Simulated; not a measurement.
Reaction (redistribution): `[SiH3]BCS[SiH3]` + `O[SiH2][S][GeH3]` → `OBCS[SiH3]` + `[SiH3][SiH2][S][GeH3]`

Calculated with an electronic-structure code (gas phase, PBE0-D4/def2-TZVP geometries, no zero-point term in ΔE). CBS: MP2 limit from def2 TZ/QZ plus the TZ coupled-cluster correction, frozen cores. For Ge outer-core shells are correlated without core-valence functions, which leaves a few kJ/mol of doubt a bond. Scalar relativity is left out up to krypton. One conformer a species, not always the lowest.

```
                species  CCSD(T)/CBS(def2) energy (Eh)
      `[SiH3]BCS[SiH3]`                    -1044.17574
     `O[SiH2][S][GeH3]`                    -2841.83790
           `OBCS[SiH3]`                     -829.15391
`[SiH3][SiH2][S][GeH3]`                    -3056.88628
```

Q: Work out ΔE.

A: ΔE = (-829.15391) + (-3056.88628) − (-1044.17574) − (-2841.83790) = -0.02655 Eh = -69.7 kJ/mol.

Largest T1 diagnostic among the species: 0.012.

In def2-TZVPP, CCSD(T) changes the Hartree–Fock value by −8.3 kJ/mol (the triples alone add −1.9 kJ/mol) and MP2 changes it by −6.0 kJ/mol.

Wall-clock times of runs on species here (10 to 14 atoms): PBE0-D4/def2-TZVPP single point (4 runs), 1.2 to 6 s each; PBE0-D4/def2-TZVP vibrational analysis, 5.4 min. They ran on 4 threads of various AMD EPYC, Arm Neoverse and Intel Xeon processors. The hosts were shared with other jobs. The program was a development build.
